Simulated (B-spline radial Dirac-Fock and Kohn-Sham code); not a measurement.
**Hs: scattering cross sections and density moments**

System: neutral hassium, [Rn] 5f14 6d8 (an excited configuration).

Method: Dirac-Fock densities. Computed with a radial B-spline solver.

- Sum of ⟨r⟩: 60.38 bohr
- Sum of ⟨r²⟩: 80.96 bohr²
- Sum of ⟨1/r⟩: 1078.9 per bohr
- Langevin diamagnetic susceptibility: -64.1 × 10⁻⁶ cm³/mol
- Lamb shielding (α²/3)Σ⟨1/r⟩: 19150 ppm

Coherent scattering is the Thomson cross section weighted by f₀², without anomalous dispersion; incoherent scattering is Klein-Nishina weighted by S. The Lamb formula is the non-relativistic shielding expression. Electron correlation is left out.

```tsv
hν (keV)	coherent (b)	incoherent (b)	incoherent per electron (b)
1	7503	1.400	0.0130
2	6914	3.913	0.0362
10	3114	18.68	0.173
17.4793	1816	26.92	0.249
20	1565	29.02	0.269
50	459.3	40.38	0.374
200	47.69	39.65	0.367
1000	2.484	22.46	0.208
```

Incoherent scattering overtakes coherent scattering between 200 and 1000 keV.
